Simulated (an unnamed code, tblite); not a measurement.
Forces on CoCl tetrafluorophthalocyanine (C₃₂H₁₂ClCoF₄N₈) at its PBE-D4/def2-SVP geometry. The state is a singlet with charge 0.

The xTB rows come from tblite. Single mean-field runs in def2-SVP are fitted with def2-universal-jkfit. The restricted singlet is unstable towards broken spin symmetry in Hartree–Fock (as tested in another run); at PBE-D4/def2-SVP, r2SCAN-D4/def2-SVP this wasn't settled.

GFN2-xTB (tblite), largest force 0.86 eV/Å:

```xyz
58
positions Å, forces eV/Å
F    -6.561    4.233   -0.146    0.061   -0.017    0.007
C    -5.292    3.865    0.098    0.802   -0.186    0.190
C    -4.472    4.752    0.832    0.101   -0.235   -0.087
C    -3.143    4.414    1.109   -0.227   -0.022   -0.079
C    -2.674    3.178    0.637   -0.124    0.261    0.077
C    -3.509    2.308   -0.092   -0.210   -0.016   -0.102
C    -4.841    2.631   -0.382    0.033    0.172    0.106
C    -2.700    1.141   -0.419    0.243   -0.099    0.008
N    -3.187    0.117   -1.096    0.738    0.012    0.210
C    -2.446   -0.935   -1.391    0.285    0.105    0.134
N    -1.112   -1.146   -1.072   -0.575   -0.576   -0.292
C    -0.774   -2.399   -1.554    0.086    0.219    0.115
N     0.388   -3.019   -1.451   -0.090    0.709    0.280
C     1.414   -2.471   -0.828   -0.141    0.289    0.079
N     1.465   -1.227   -0.214    0.566   -0.651    0.068
C     2.730   -1.098    0.333   -0.231    0.117   -0.047
N     3.210   -0.083    1.029   -0.711    0.027   -0.287
C     2.478    0.982    1.299   -0.275   -0.091   -0.161
N     1.163    1.221    0.924    0.473    0.428    0.583
C     0.806    2.446    1.461   -0.074   -0.201   -0.153
N    -0.362    3.056    1.378    0.116   -0.671   -0.353
C    -1.382    2.518    0.736    0.151   -0.275   -0.106
N    -1.414    1.301    0.069   -0.667    0.502    0.224
C     1.938    3.034    2.166   -0.053    0.219    0.072
C     2.086    4.252    2.841    0.190   -0.062    0.041
C     3.343    4.491    3.408   -0.078   -0.742   -0.396
F     3.549    5.641    4.071   -0.010   -0.052   -0.036
C     4.416    3.575    3.316   -0.237   -0.060   -0.114
C     4.250    2.364    2.635   -0.055    0.212    0.098
C     2.995    2.107    2.061    0.259    0.088    0.122
C     3.531   -2.276    0.028    0.222    0.032    0.071
C     4.858   -2.605    0.332   -0.036   -0.177   -0.097
C     5.305   -3.846   -0.135   -0.804    0.183   -0.183
F     6.568   -4.223    0.126   -0.058    0.021   -0.016
C     4.486   -4.732   -0.873   -0.100    0.235    0.084
C     3.164   -4.383   -1.169    0.221    0.014    0.094
C     2.698   -3.143   -0.707    0.131   -0.251   -0.094
C    -1.912   -2.996   -2.242    0.064   -0.201   -0.102
C    -2.062   -4.217   -2.911   -0.194    0.057   -0.032
C    -3.322   -4.461   -3.466    0.074    0.736    0.408
F    -3.532   -5.616   -4.121    0.013    0.056    0.028
C    -4.396   -3.546   -3.374    0.237    0.060    0.112
C    -4.225   -2.329   -2.704    0.050   -0.219   -0.084
C    -2.968   -2.068   -2.138   -0.253   -0.080   -0.142
H    -4.908    5.703    1.172    0.301   -0.585   -0.199
H    -2.484    5.085    1.678   -0.435   -0.440   -0.372
H    -5.500    1.959   -0.949    0.440    0.418    0.365
H     1.269    4.981    2.928    0.514   -0.484   -0.066
H     5.370    3.843    3.792   -0.583   -0.195   -0.307
H     5.067    1.635    2.549   -0.536    0.480    0.058
H     5.516   -1.937    0.905   -0.440   -0.418   -0.365
H     4.918   -5.688   -1.201   -0.298    0.589    0.191
H     2.506   -5.053   -1.742    0.433    0.437    0.376
H    -1.245   -4.946   -2.997   -0.515    0.482    0.068
H    -5.354   -3.819   -3.839    0.586    0.199    0.300
H    -5.043   -1.600   -2.617    0.535   -0.481   -0.058
Co   -0.011   -0.016    0.032   -0.070   -0.102    0.200
Cl   -0.655   -0.956    1.881    0.154    0.225   -0.442
```

PBE-D4/def2-SVP (unnamed code), largest force 0.03 eV/Å:

```
F 0.001 0.001 0.003
C -0.002 -0.003 -0.001
C 0.001 -0.001 -0.001
C -0.003 0.000 0.000
C 0.003 -0.003 -0.001
C -0.001 0.001 0.001
C -0.001 0.003 0.001
C 0.001 -0.005 -0.001
N -0.003 0.003 -0.003
C 0.000 0.001 0.002
N -0.001 0.002 0.001
C 0.003 0.000 0.001
N -0.002 -0.003 -0.004
C 0.000 0.000 0.001
N -0.002 -0.001 -0.001
C -0.003 0.003 0.001
N 0.005 -0.002 -0.002
C 0.000 -0.001 0.000
N 0.001 -0.002 -0.001
C -0.005 -0.001 -0.001
N 0.004 0.005 0.000
C 0.000 -0.001 0.001
N 0.002 0.001 0.001
C 0.001 0.002 0.002
C 0.002 0.000 0.001
C -0.002 0.001 0.001
F 0.001 -0.002 0.001
C -0.001 -0.001 -0.001
C 0.000 0.002 0.001
C -0.003 -0.002 -0.002
C 0.002 -0.001 0.000
C 0.001 -0.002 -0.002
C 0.001 0.003 0.002
F -0.002 -0.003 0.000
C -0.001 0.000 0.000
C 0.003 0.000 0.001
C -0.003 0.004 0.001
C 0.000 0.000 0.000
C -0.002 0.000 -0.001
C 0.002 -0.001 0.001
F -0.002 0.001 0.002
C 0.001 0.001 0.000
C -0.001 -0.002 0.000
C 0.002 0.001 0.001
H 0.000 0.001 0.001
H 0.000 0.000 -0.001
H 0.000 -0.001 -0.001
H -0.002 0.000 -0.001
H 0.001 0.000 0.001
H 0.000 0.000 -0.001
H 0.000 0.001 0.001
H 0.000 -0.002 0.001
H 0.001 0.000 0.000
H 0.002 0.000 0.000
H -0.001 0.000 0.000
H 0.000 0.000 -0.001
Co 0.008 0.011 -0.023
Cl -0.006 -0.009 0.018
```

r2SCAN-D4/def2-SVP (unnamed code), largest force 0.34 eV/Å:

```
F 0.318 -0.088 0.064
C 0.097 -0.059 0.006
C -0.045 -0.025 -0.030
C -0.029 -0.016 -0.013
C -0.071 -0.033 -0.039
C 0.018 0.085 0.048
C -0.071 0.067 0.012
C 0.062 -0.098 -0.027
N 0.258 0.014 0.075
C 0.059 0.073 0.065
N -0.179 -0.160 -0.177
C 0.093 0.044 0.057
N -0.041 0.249 0.093
C -0.090 0.068 0.009
N 0.222 -0.193 -0.054
C -0.064 0.096 0.028
N -0.247 0.001 -0.106
C -0.062 -0.078 -0.055
N 0.196 0.185 0.129
C -0.096 -0.046 -0.054
N 0.052 -0.234 -0.122
C 0.088 -0.072 0.001
N -0.205 0.218 0.006
C 0.093 -0.027 0.017
C 0.061 0.055 0.052
C -0.047 -0.085 -0.058
F -0.047 -0.289 -0.164
C -0.034 0.047 0.012
C -0.020 0.026 0.010
C -0.046 0.072 0.023
C -0.016 -0.084 -0.050
C 0.070 -0.069 -0.009
C -0.098 0.058 -0.004
F -0.316 0.089 -0.067
C 0.045 0.024 0.028
C 0.026 0.013 0.019
C 0.071 0.032 0.043
C -0.091 0.030 -0.018
C -0.063 -0.058 -0.048
C 0.046 0.084 0.061
F 0.048 0.289 0.163
C 0.034 -0.047 -0.013
C 0.018 -0.029 -0.004
C 0.043 -0.075 -0.021
H 0.091 -0.199 -0.071
H -0.149 -0.135 -0.119
H 0.127 0.144 0.117
H 0.173 -0.143 -0.012
H -0.200 -0.056 -0.099
H -0.166 0.162 0.024
H -0.127 -0.145 -0.117
H -0.090 0.200 0.070
H 0.148 0.133 0.121
H -0.174 0.143 0.013
H 0.201 0.057 0.097
H 0.166 -0.162 -0.025
Co -0.067 -0.099 0.194
Cl 0.029 0.041 -0.081
```

Wall-clock times with 58 atoms in the input: PBE-D4/def2-SVP single point in the unnamed code, 22 s on one NVIDIA H100 GPU, with 4 threads; r2SCAN-D4/def2-SVP single point in the unnamed code, 29 s on one NVIDIA H100 GPU, with 4 threads. They ran on 4 threads of AMD EPYC 7R13, plus one NVIDIA H100 GPU. Each time covers all that its run computed. The hosts and some GPUs were shared, and the unnamed code was a development build.
